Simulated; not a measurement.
Reactions of `CC(=S)[O][GeH3]`.

Calculated with an electronic-structure code (gas phase, PBE0-D4/def2-TZVP geometries, no zero-point term in ΔE). CBS: MP2 limit from def2 TZ/QZ plus the TZ coupled-cluster correction, frozen cores. This one scheme is used for every species, atoms too. Functionals use def2-TZVPP. Open shells (•) are unrestricted, without spin–orbit coupling. Spin–orbit coupling would lower the free atoms: a little for C, O, S; clearly for Ge. Bonds to Ge are less sure, by a few kJ/mol each and by 10 to 20 or more in all where they break to atoms, as the def2 sets lack core-valence functions. Scalar relativity is left out up to krypton. Each species was taken in one conformer, which may not be the lowest.

```tsv
reaction	CCSD(T)/CBS(def2) (kJ/mol)
`CC(=S)[O][GeH3]` + `[OH][GeH2][F]` → `[F][GeH2][O][GeH3]` + `CC(O)=S`	-36
`CC(=S)[O][GeH3]` + `N[SiH2]S` → `N[SiH2][S][GeH3]` + `CC(O)=S`	?
`CC(=S)[O][GeH3]` + `C=CN[SiH2]Cl` → `C=C[N]([GeH3])[SiH2]Cl` + `CC(O)=S`	-16
`CC(=S)[O][GeH3]` + `OB(O)O` → `OB(O)[O][GeH3]` + `CC(O)=S`	-30
`CC(=S)[O][GeH3]` + H₂ → GeH₄ + `CC(O)=S`	-22
`CC(=S)[O][GeH3]` + H₂ → `CC=S` + `[OH][GeH3]`	?
`CC(=S)[O][GeH3]` → 2 C• + Ge• + 6 H• + O• + S•	3882
`CC(=S)[O][GeH3]` + H₂O → `[OH][GeH3]` + `CC(O)=S`	?
`CC(=S)[O][GeH3]` → `CC(O)=S` + `[GeH2]`	167
`CC(=S)[O][GeH3]` + H₂O → `OC(=S)[O][GeH3]` + CH₄	-32
```

Fill in the missing values. (Estimate.)

The program gave: `CC(=S)[O][GeH3]` + `N[SiH2]S` → `N[SiH2][S][GeH3]` + `CC(O)=S`: -55.7 kJ/mol; `CC(=S)[O][GeH3]` + H₂ → `CC=S` + `[OH][GeH3]`: -40.1 kJ/mol; `CC(=S)[O][GeH3]` + H₂O → `[OH][GeH3]` + `CC(O)=S`: -17.8 kJ/mol.

Largest T1 diagnostic: 0.017, for `CC(O)=S`.

Wall times of runs on species here (2 to 14 atoms): PBE0-D4/def2-TZVPP single point (18 runs), 0.05 to 17 s each on 2 to 4 threads, plus one NVIDIA H100 GPU for one of the runs; PBE0-D4/def2-TZVP vibrational analysis (14 runs), 0.15 s to 6.4 min each on 2 to 4 threads. They ran on various AMD EPYC, Arm Neoverse and Intel Xeon processors (where recorded). Some hosts and some GPUs were shared with other jobs. The program was a development build.
